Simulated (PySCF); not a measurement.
Job file and geometry (Å, from GFN2-xTB) of an NMR shielding run on SMILES O1[Si@@H](C)[O][GeH2][CH2]C1=O, C$_{3}$H$_{8}$GeO$_{3}$Si, GIAO PBE0/pcSseg-1 NMR shielding, non-relativistic, gas phase (PySCF 2.14.0, density-fitted response routines); density fitting, a coarse starting grid and PySCF grid level 2 are the driver's defaults:

```
$ OMP_NUM_THREADS=1 python probes_run.py task.json out

{"job": {"kind": "nmr", "xc": "PBE0", "basis": "pcSseg-1"}, "charge": 0, "multiplicity": 1}
C      2.512515     0.040268    -0.524110
Si     1.175553     0.118194     0.803399
O      0.147098     1.358034     0.527579
Ge    -1.581548     1.261505     0.235542
C     -1.802527    -0.669865    -0.206714
C     -1.011281    -1.353863     0.863686
O     -1.499449    -1.885528     1.820192
O      0.313407    -1.278482     0.687447
H      3.143935    -0.827783    -0.372251
H      3.142204     0.920068    -0.465133
H      2.104515    -0.011516    -1.530296
H      1.611337     0.272278     2.184708
H     -1.810709     2.209968    -0.914674
H     -2.244991     1.706826     1.510408
H     -1.369094    -0.854872    -1.189420
H     -2.838562    -0.996289    -0.174289
```

Problem. What does the program print?

Solution. 
```
coarse grid: 64688 points
cycle   1  E = -2710.0729603677  dE =  7.280e-01  |g| = 1.514e+00  |ddm| = 3.847e+00
cycle   2  E = -2709.4287939915  dE =  6.442e-01  |g| = 2.379e+00  |ddm| = 2.601e+00
cycle   3  E = -2710.3672697127  dE = -9.385e-01  |g| = 4.308e-01  |ddm| = 1.975e+00
cycle   4  E = -2710.3985802162  dE = -3.131e-02  |g| = 1.336e-01  |ddm| = 3.458e-01
cycle   5  E = -2710.4011160014  dE = -2.536e-03  |g| = 5.054e-02  |ddm| = 1.069e-01
cycle   6  E = -2710.4015703050  dE = -4.543e-04  |g| = 9.398e-03  |ddm| = 4.002e-02
cycle   7  E = -2710.4015841096  dE = -1.380e-05  |g| = 3.824e-03  |ddm| = 8.612e-03
cycle   8  E = -2710.4015865704  dE = -2.461e-06  |g| = 9.158e-04  |ddm| = 2.839e-03
final grid: 135192 points
cycle   9  E = -2710.4015965431  dE =  1.797e-07  |g| = 1.520e-03  |ddm| = 2.600e-03
cycle  10  E = -2710.4015955811  dE =  9.620e-07  |g| = 2.763e-03  |ddm| = 2.738e-03
cycle  11  E = -2710.4015969663  dE = -1.385e-06  |g| = 2.850e-04  |ddm| = 1.790e-03
cycle  12  E = -2710.4015969808  dE = -1.452e-08  |g| = 3.798e-05  |ddm| = 1.978e-04
cycle  13  E = -2710.4015969811  dE = -2.701e-10  |g| = 1.110e-05  |ddm| = 3.759e-05
converged SCF energy = -2710.4015969811

GIAO shielding tensors (ppm)
atom      isotropic    diamagn.    paramagn.     s11        s22        s33       span
  0 C      185.071     255.609     -70.538    178.392    180.496    196.326     17.934
  1 Si     356.370     882.005    -525.635    315.879    359.164    394.068     78.189
  2 O      291.955     404.967    -113.012    234.090    291.188    350.587    116.497
  3 Ge    1329.088    2756.128   -1427.040   1239.268   1282.919   1465.079    225.811
  4 C      153.689     255.801    -102.112    131.290    145.707    184.070     52.780
  5 C       13.506     247.962    -234.456    -99.825     65.245     75.097    174.922
  6 O     -167.283     398.788    -566.071   -479.325   -276.998    254.474    733.799
  7 O      110.623     403.759    -293.136    -18.888    156.791    193.966    212.854
  8 H       31.480      29.658       1.822     27.103     28.634     38.704     11.601
  9 H       31.525      29.491       2.035     27.290     28.775     38.511     11.221
 10 H       31.314      33.234      -1.920     26.928     29.952     37.062     10.134
 11 H       26.413      29.680      -3.267     23.164     23.472     32.604      9.440
 12 H       26.106      28.746      -2.640     19.234     21.345     37.738     18.504
 13 H       26.179      28.586      -2.407     19.785     21.105     37.648     17.863
 14 H       29.045      32.521      -3.476     26.060     27.359     33.718      7.658
 15 H       29.369      29.777      -0.408     25.399     26.672     36.035     10.637
```

Relativistic effects, spin–orbit coupling among them, are left out; they matter for Ge and for the light atoms bonded to it.

Size and cost of the density-fitted run: 207 basis functions, 56 s wall time on 1 thread of an Arm Neoverse V1, shared host; peak memory 0.9 GiB.
